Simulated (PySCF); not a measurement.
Simulated Cl 2p region for `O=C=[N][Ge]([Cl])([N]=C=O)[N]=C=O` (GeCl(NCO)3), binding energy against the vacuum level.

Every computed line was given a Gaussian of 0.7 eV full width at half maximum and an area set by the number of equivalent atoms (split 2:1 within a doublet); the highest printed point is 100. The calculation used delta-SCF UKS SCAN, pcX-2 on the ionised atom, pcseg-1 elsewhere, spin-free X2C (PySCF 2.14.0).

```tsv
binding energy (eV)	intensity
205.6	1
205.7	2
205.8	4
205.9	9
206.0	18
206.1	32
206.2	50
206.3	71
206.4	89
206.5	100
206.6	100
206.7	89
206.8	71
206.9	51
207.0	32
207.1	18
207.2	10
207.3	5
207.4	3
207.5	4
207.6	7
207.7	12
207.8	20
207.9	30
208.0	40
208.1	48
208.2	51
208.3	48
208.4	41
208.5	31
208.6	21
208.7	13
208.8	7
208.9	3
209.0	1
209.1	1
209.2	0
```

Problem. How many maxima does the curve show, and how many computed lines lie under it?

Solution. The curve has 2 maxima (at 206.5 and 208.2 eV). Under it lie 2 lines from 1 inequivalent chlorine site, drawn as a 2p3/2, 2p1/2 pair.

Problem. Decompose the envelope and assign each component. Bonds: Ge1–Cl2, Ge1–N3, Ge1–N6, Ge1–N9, N3–C4, C4–O5, N6–C7, C7–O8, N9–C10, C10–O11.

Solution. 
```csv
position (eV),relative area,line,atoms,environment
206.55,0.67,Cl 2p3/2,Cl2,chlorine bonded to Ge
208.21,0.33,Cl 2p1/2,Cl2,chlorine bonded to Ge
```

Problem. What are the centre and the root-mean-square width of the whole band?

Solution. The area-weighted mean of the lines is 207.10 eV. Their own spread about it is 0.78 eV (rms) and each Gaussian has σ = 0.7/2.355 = 0.30 eV; the variances add, which gives 0.83 eV.

The curve has no shake-up lines and no vibrational structure. The 2p values aren't plain energy differences: one relaxed spin-free 2p hole is combined with a matrix within the shell (ground-state 2p orbital-energy differences and spin–orbit coupling). 2p3/2, the mean of its two sublevels, lies a third of the splitting below the shell's mean and 2p1/2 two thirds above it; the statistical areas are 2:1. 2p1/2 minus 2p3/2 (ligand field included): Cl 1.65 eV. Geometry: PBE0-D3(BJ)/def2-SVP, one conformer, isolated molecule.

Time: 2.3 min of wall time; peak memory 0.83 GiB. Hardware: one thread of an Intel Xeon at 2.50 GHz, shared host.
